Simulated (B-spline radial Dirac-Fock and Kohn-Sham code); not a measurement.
Form factor and incoherent scattering function of Pu¹⁴⁺

System: the Pu¹⁴⁺ ion, [Xe] 4f14 5d10 6s2.

The run's input, task.json:

```json
{"items": [{
  "Z": 94,
  "q": 14,
  "cfg": [[1, 0, 2], [2, 0, 2], [2, 1, 6], [3, 0, 2], [3, 1, 6], [3, 2, 10], [4, 0, 2], [4, 1, 6], [4, 2, 10], [4, 3, 14], [5, 0, 2], [5, 1, 6], [5, 2, 10], [6, 0, 2]],
  "A": 244,
  "rrms": 5.8948,
  "do": ["scatter"],
  "s": [0.0, 0.05, 0.1, 0.15, 0.2, 0.25, 0.3, 0.35, 0.4, 0.45, 0.5, 0.6, 0.7, 0.8, 0.9, 1.0, 1.1, 1.2, 1.4, 1.6, 1.8, 2.0, 2.5, 3.0, 3.5, 4.0, 5.0, 6.0],
  "pz": [0, 0.1, 0.14, 0.21, 0.29, 0.42, 0.61, 0.87, 1.2, 1.8, 2.6, 3.7, 5.3, 7.6, 11.0, 16.0, 22.0, 32.0, 46.0, 66.0, 94.0],
  "hv_scatter": [1000, 5000, 8047.8, 17479.3, 20000, 50000, 200000, 500000]
}]}
```

Launch: `python xray_run.py task.json out`

Calculated with an atomic code on a B-spline grid, using configuration-average Dirac-Fock orbitals. f₀ is the Fourier transform of the spherical electron density, S the Waller-Hartree incoherent function, and s = sin θ/λ. The electron scattering factor follows from the Mott-Bethe formula f_e = 0.023934 Å⁻¹·(Z − f₀)/s².

```
s (Å⁻¹)      f₀       S  f_e (Å)
      0  80.000   0.000        –
   0.05  79.642   0.355  137.456
    0.1  78.592   1.357   36.878
   0.15  76.915   2.841   18.174
    0.2  74.710   4.607   11.542
   0.25  72.099   6.481    8.387
    0.3  69.210   8.356    6.593
   0.35  66.165  10.191    5.438
    0.4  63.072  11.987    4.626
   0.45  60.019  13.760    4.016
    0.5  57.069  15.515    3.536
    0.6  51.636  18.944    2.817
    0.7  46.916  22.203    2.300
    0.8  42.877  25.272    1.912
    0.9  39.412  28.163    1.613
      1  36.398  30.859    1.379
    1.1  33.727  33.322    1.192
    1.2  31.319  35.537    1.042
    1.4  27.094  39.324    0.817
    1.6  23.533  42.544    0.659
    1.8  20.611  45.432    0.542
      2  18.311  48.089    0.453
    2.5  14.690  53.940    0.304
      3  12.603  58.647    0.216
    3.5  10.855  62.183    0.162
      4   9.202  64.820    0.127
      5   6.657  68.546    0.084
      6   5.299  71.134    0.059
```

f₀ starts at the number of electrons, 80, and has fallen to half at s ≈ 0.88 Å⁻¹. The sum of ⟨r²⟩ over the electrons is 19.52 bohr². For an ion f_e diverges as s goes to zero, because of the net charge.
